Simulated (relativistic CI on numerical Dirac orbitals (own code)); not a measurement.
# Forbidden lines of Cm⁴⁶⁺

Computed by Dirac-Coulomb-Breit CI, separate exchange-only KLI orbitals for each configuration, model QED, unscaled Slater integrals (own radial code, finite nucleus).

Configurations in the expansion (outside the closed core [Ar] 3d10): 4s2.4p6.4d10.4f4, 4s2.4p6.4d9.4f5, 4s2.4p6.4d10.4f3.5s, 4s2.4p5.4d10.4f5, 4s2.4p6.4d10.4f3.5p, 4s2.4p6.4d10.4f2.5s2, 4s.4p6.4d10.4f5, 4s2.4p6.4d10.4f2.5s.5p, 4s2.4p6.4d10.4f3.5d, 4s2.4p6.4d9.4f4.5s, 4s2.4p6.4d10.4f2.5p2, 4s2.4p6.4d10.4f2.5s.5d, 4s2.4p6.4d9.4f3.5s2, 4s2.4p6.4d10.4f3.5f, 4s2.4p6.4d10.4f2.5p.5d, 4p6.4d10.4f6, 4s2.4p6.4d10.4f3.5g, 4s2.4p6.4d10.4f3.6s, 4s2.4p6.4d10.4f3.6p, 4s2.4p6.4d10.4f3.6d. Levels of other configurations are missing.

| λ vac (Å) | Lower | Upper | Type | A (s⁻¹) | log gf |
| --- | --- | --- | --- | --- | --- |
| 520.72 | 4s2.4p6.4d10.4f4 5I_5 [3] | 4s2.4p6.4d10.4f4 3I_5 [26] | M1 | 1.60e+04 | -5.14 |
| 537.20 | 4s2.4p6.4d10.4f4 5I_5 [3] | 4s2.4p6.4d10.4f4 3H_4 [25] | M1 | 2.47e+04 | -5.02 |
| 587.81 | 4s2.4p6.4d10.4f4 5I_4 [1] | 4s2.4p6.4d10.4f4 3G_3 [9] | M1 | 1.71e+04 | -5.21 |
| 615.46 | 4s2.4p6.4d10.4f4 3K_7 [8] | 4s2.4p6.4d10.4f4 3L_8 [32] | M1 | 2.16e+04 | -4.68 |
| 622.93 | 4s2.4p6.4d10.4f4 5I_4 [4] | 4s2.4p6.4d10.4f4 3I_5 [26] | M1 | 5.14e+04 | -4.48 |
| 646.67 | 4s2.4p6.4d10.4f4 5I_4 [4] | 4s2.4p6.4d10.4f4 3H_4 [25] | M1 | 7.08e+04 | -4.40 |
| 651.71 | 4s2.4p6.4d10.4f4 3M_8 [10] | 4s2.4p6.4d10.4f4 3M_9 [30] | M1 | 4.27e+04 | -4.29 |
| 654.91 | 4s2.4p6.4d10.4f4 5F_1 [7] | 4s2.4p6.4d10.4f4 5F_2 [27] | M1 | 6.06e+04 | -4.71 |
| 683.73 | 4s2.4p6.4d10.4f4 5I_4 [1] | 4s2.4p6.4d10.4f4 5I_4 [4] | M1 | 5.08e+04 | -4.49 |
| 691.68 | 4s2.4p6.4d10.4f4 5I_5 [3] | 4s2.4p6.4d10.4f4 5I_6 [16] | M1 | 1.05e+05 | -4.01 |
| 706.94 | 4s2.4p6.4d10.4f4 3G_3 [9] | 4s2.4p6.4d10.4f4 3G_3 [28] | M1 | 2.91e+04 | -4.82 |
| 725.55 | 4s2.4p6.4d10.4f4 5G_2 [11] | 4s2.4p6.4d10.4f4 3G_3 [28] | M1 | 4.34e+04 | -4.62 |
| 764.69 | 4s2.4p6.4d10.4f4 3G_3 [9] | 4s2.4p6.4d10.4f4 3H_4 [25] | M1 | 2.61e+04 | -4.69 |
| 777.26 | 4s2.4p6.4d10.4f4 3F_2 [2] | 4s2.4p6.4d10.4f4 5G_3 [12] | M1 | 5.73e+04 | -4.44 |
| 790.39 | 4s2.4p6.4d10.4f4 3K_7 [8] | 4s2.4p6.4d10.4f4 3M_8 [21] | M1 | 1.68e+04 | -4.57 |
| 801.61 | 4s2.4p6.4d10.4f4 3K_6 [6] | 4s2.4p6.4d10.4f4 5I_7 [19] | M1 | 3.89e+04 | -4.25 |
| 817.90 | 4s2.4p6.4d10.4f4 3F_2 [2] | 4s2.4p6.4d10.4f4 5G_2 [11] | M1 | 2.49e+04 | -4.90 |
| 832.75 | 4s2.4p6.4d10.4f4 3M_8 [10] | 4s2.4p6.4d10.4f4 3M_8 [21] | M1 | 3.60e+04 | -4.20 |
| 871.49 | 4s2.4p6.4d10.4f4 5I_4 [1] | 4s2.4p6.4d10.4f4 5I_5 [3] | M1 | 5.84e+04 | -4.14 |
| 871.63 | 4s2.4p6.4d10.4f4 3K_7 [8] | 4s2.4p6.4d10.4f4 5I_7 [19] | M1 | 2.23e+04 | -4.42 |

Terms are leading LS components. Brackets give the number of a level in order of energy, since labels repeat. The list gives strong lines, with weight on those to low levels, among the lowest 400 of 9864 levels, so that lines to higher ones, which can be the strongest, are missing. Levels whose partners in the same complex of configurations lie outside the list can be far off, and so can their lines. Rates are taken at the computed energies, electric ones in the length gauge.

At this charge energies of transitions that change n are usually good to better than 1 %, and those within a shell (Δn = 0) to a few per cent.

LS names give the leading component of a level, which can be under half, so a name can repeat, a term be missing and a line seem to break the LS rules.

The calculation behind this took 12 s (wall time) on one thread (processor not recorded).
